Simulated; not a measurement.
# Nudged elastic band run: CH6BClOSi

Input:

```yaml
crystal:
  periodic: [false, false, false]
  atoms:
    - { symbol: C, position_ang: [-1.022594, -1.147056, 0.718975] }
    - { symbol: B, position_ang: [0.296818, -0.324988, 0.791416] }
    - { symbol: Cl, position_ang: [1.280734, -0.408666, 2.268947] }
    - { symbol: Si, position_ang: [1.001993, 0.896894, -0.663708] }
    - { symbol: O, position_ang: [0.024227, 0.905251, -2.046529] }
    - { symbol: H, position_ang: [-1.822966, -0.487398, 1.111938] }
    - { symbol: H, position_ang: [-1.310994, -1.39866, -0.313061] }
    - { symbol: H, position_ang: [-1.023995, -2.050095, 1.347127] }
    - { symbol: H, position_ang: [2.32186, 0.395502, -1.143606] }
    - { symbol: H, position_ang: [1.177921, 2.282211, -0.116553] }
    - { symbol: H, position_ang: [-0.857604, 1.279907, -1.934446] }
basis:
  gaussian: { orbitals: cc-pVDZ }
hamiltonian:
  xc: cam_b3lyp
neb:
  order_check: false
  images: 7
  f_tol: 0.05
  max_iterations: 57
  initial_path: idpp
  final_atoms:
    - { symbol: C, position_ang: [-1.04140737, -1.12775075, 0.73071385] }
    - { symbol: B, position_ang: [0.21666246, -0.21397102, 0.82718564] }
    - { symbol: Cl, position_ang: [1.07190023, -0.1266755, 2.38527482] }
    - { symbol: Si, position_ang: [1.01628518, 0.8789711, -0.68031004] }
    - { symbol: O, position_ang: [0.08887831, 0.81252831, -2.09566139] }
    - { symbol: H, position_ang: [-0.76284368, -2.16760194, 0.97851901] }
    - { symbol: H, position_ang: [-1.78805876, -0.83400741, 1.4895404] }
    - { symbol: H, position_ang: [-1.51490043, -1.1199256, -0.26130751] }
    - { symbol: H, position_ang: [2.33627757, 0.30486173, -1.07129798] }
    - { symbol: H, position_ang: [1.21644377, 2.2950792, -0.23039812] }
    - { symbol: H, position_ang: [-0.77383729, 1.24139389, -2.05175869] }
```

Launched with:

```bash
$ dft run input.yaml --threads 2 --pin off --max-ram 3072MiB --backend cpu --events-out ev --progress --plain --runs-dir out
```

Output, in part (warnings, iteration lines, the closing report on the highest movable image, with atoms numbered from 0):

```
NEB end point (image 0): max|allowed force component| = 1.499e-2 eV/Å (the criterion of neb.relax_end_points is 1.000e-2)
NEB end point (image 8): max|allowed force component| = 1.189e-2 eV/Å (the criterion of neb.relax_end_points is 1.000e-2)
NEB iter   1: max|band force component| = 1.227e0 eV/Å  barrier→ = 0.1136 eV  barrier← = 0.1087 eV  Δτ_max = 0.0949 Å  (250 SCF iters)
NEB iter   2: max|band force component| = 5.262e-1 eV/Å  barrier→ = 0.0179 eV  barrier← = 0.0129 eV  Δτ_max = 0.0786 Å  (220 SCF iters)
NEB iter   3: max|band force component| = 4.083e-1 eV/Å  barrier→ = 0.0201 eV  barrier← = 0.0151 eV  CI = image 4  Δτ_max = 0.0531 Å  (222 SCF iters)
NEB iter   4: max|band force component| = 7.461e-2 eV/Å  barrier→ = 0.0059 eV  barrier← = 0.0010 eV  CI = image 2  Δτ_max = 0.0367 Å  (221 SCF iters)
NEB iter   5: max|band force component| = 5.733e-2 eV/Å  barrier→ = 0.0054 eV  barrier← = 0.0005 eV  CI = image 2  Δτ_max = 0.0234 Å  (208 SCF iters)
NEB iter   6: max|band force component| = 4.072e-2 eV/Å  barrier→ = 0.0051 eV  barrier← = 0.0002 eV  CI = image 2  Δτ_max = 0.0000 Å  (396 SCF iters)
Total energy: -24259.01572145 eV, -891.5023844118 hartree
Atom 0 at    -1.140825    -0.990593     0.782174 Å, force    -0.008966     0.005415     0.002924 eV/Å
Atom 1 at     0.171068    -0.153340     0.846939 Å, force     0.006703     0.002953     0.010989 eV/Å
Atom 2 at     0.990351    -0.004566     2.419931 Å, force    -0.006995     0.003037    -0.006503 eV/Å
Atom 3 at     1.085351     0.782097    -0.700222 Å, force    -0.002628    -0.003066    -0.006402 eV/Å
Atom 4 at     0.272931     0.572283    -2.170643 Å, force    -0.000684     0.001836     0.005336 eV/Å
Atom 5 at    -1.859939    -0.660511     1.551118 Å, force     0.000963    -0.008657     0.006695 eV/Å
Atom 6 at    -1.628509    -0.975804    -0.202838 Å, force     0.006541    -0.001207    -0.008651 eV/Å
Atom 7 at    -0.902832    -2.041701     1.029211 Å, force     0.001467     0.001053    -0.002387 eV/Å
Atom 8 at     2.435398     0.192554    -0.930274 Å, force    -0.001233    -0.002714    -0.001681 eV/Å
Atom 9 at     1.238716     2.237245    -0.369990 Å, force     0.004086     0.000467    -0.000978 eV/Å
Atom 10 at    -0.596309     0.985238    -2.234905 Å, force     0.000746     0.000884     0.000657 eV/Å
Dipole moment:    -0.439898     0.009438     0.010454 e Å
```

It converged. A structure lower than the last end lies on the path between it and the top, so the climb from that side starts below the end, which may itself be a saddle point or a shallow side well. The top lies less than 8 meV above the higher end, about what the thresholds resolve: the motion is nearly free. A vibrational analysis at the climbing image gives one clearly imaginary mode, 84i cm⁻¹: a first-order saddle point.

Final band (atoms are numbered from 1 in the order of the input):

```csv
image,path coordinate (Å),energy (eV),dihedral H8–C1–B2–Si4 (°)
0,0.00,0.000,154
1,0.53,0.004,135
2,1.06,0.005,115
3,1.61,0.000,94
4,2.17,0.002,73
5,2.72,0.005,53
6,3.28,0.001,33
7,3.83,0.002,15
8,4.39,0.005,-2
```

Run time: 2.4 min on 2 threads of Intel(R) Xeon(R) Platinum 8375C CPU @ 2.90GHz (Ice Lake) (shared host), peak memory 0.32 GiB.
